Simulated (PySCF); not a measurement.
Compound: CH10P2SSi2.
Atom-mapped SMILES: `[CH3:1][S:2][SiH2:3][PH:4][SiH2:5][PH2:6]` (hydrogens: H7, H8, H9 on C1; H10, H11 on Si3; H12 on P4; H13, H14 on Si5; H15, H16 on P6)

Cartesian coordinates in Å at the GFN2-xTB level; atoms count from 1:
```xyz
16
CH10P2SSi2 angstrom
C      3.2658   -0.3272    0.7746
S      2.8247    1.1009   -0.2676
Si     0.7138    0.8508   -0.5544
P     -0.1230   -0.4645    1.0527
Si    -2.1739   -0.7749    0.2124
P     -3.0916    1.2174   -0.2381
H      3.2191   -1.2383    0.1857
H      4.2801   -0.1591    1.1197
H      2.5852   -0.3810    1.6206
H      0.1297    2.1777   -0.4077
H      0.5003    0.3141   -1.9014
H      0.3713   -1.6529    0.5589
H     -2.1679   -1.5144   -1.0563
H     -2.8862   -1.5779    1.2140
H     -3.0641    1.6711    1.0678
H     -4.3908    0.7671   -0.1249
```

Level of theory: TDDFT B3LYP/def2-SVPD, vertical, gas phase, core orbitals frozen in the response (PySCF 2.14.0, density-fitted response routines).

```csv
state,E (eV),ν̃ (cm⁻¹),f,|μ| (D),"main configurations (H = HOMO, L = LUMO)"
S1,4.90,39510,0.0056,0.55,"H→L+1 (68%), H→L (24%)"
S2,5.11,41250,0.0024,0.35,"H→L (71%), H→L+1 (25%)"
S3,5.53,44560,0.0016,0.28,H→L+2 (85%)
S4,5.68,45820,0.0027,0.36,H-1→L (86%)
S5,5.72,46130,0.0014,0.25,H→L+3 (90%)
S6,5.82,46940,0.028,1.13,"H-1→L+1 (74%), H→L+4 (13%)"
S7,5.94,47890,0.0022,0.32,"H→L+4 (69%), H-1→L+1 (15%)"
S8,6.01,48510,0.0016,0.26,"H-2→L (83%), H-1→L+2 (9%)"
```

Triplets, Tamm–Dancoff:

| state | E (eV) | λ (nm) | main configurations (H = HOMO, L = LUMO) |
| --- | --- | --- | --- |
| T1 | 4.63 | 267.8 | H→L+1 (76%), H→L (11%) |
| T2 | 4.85 | 255.6 | H→L (78%), H→L+1 (10%) |
| T3 | 5.25 | 236.0 | H-1→L (37%), H→L+2 (15%), H-1→L+2 (12%) |

The lowest singlet lies at 4.90 eV (253 nm, ultraviolet) and is weak; its leading configuration is HOMO→LUMO+1 (68%). The most intense listed level is S6 at 5.82 eV (213 nm, f = 0.028), 0.92 eV above S1. Löwdin shares by element: HOMO sulfur 68%, carbon 10%, silicon 9% or more; LUMO silicon 31%, phosphorus 15% or more, sulfur 13% (atoms not listed hold the other 41%). Orbital energies (eV): HOMO-3 -8.06, HOMO-2 -7.52, HOMO-1 -7.30, HOMO -6.57, LUMO -0.65, LUMO+1 -0.61, LUMO+2 -0.29. The oscillator strengths of these states sum to 0.045; summed over the whole spectrum of an exact calculation they would give the number of electrons, 90 (Thomas–Reiche–Kuhn). The listed states span 1.12 eV, and the widest gap between neighbours is 0.41 eV (S2 to S3). Only the lowest 8 singlets were computed, as vertical energies without vibronic structure.

One conformer stands for the species.

Timing: the TDDFT B3LYP/def2-SVPD run behind this (16 atoms in its input) took 76 s on one thread of Arm Neoverse N1, with a peak memory of 0.84 GiB. The host was shared, so the time is rough.
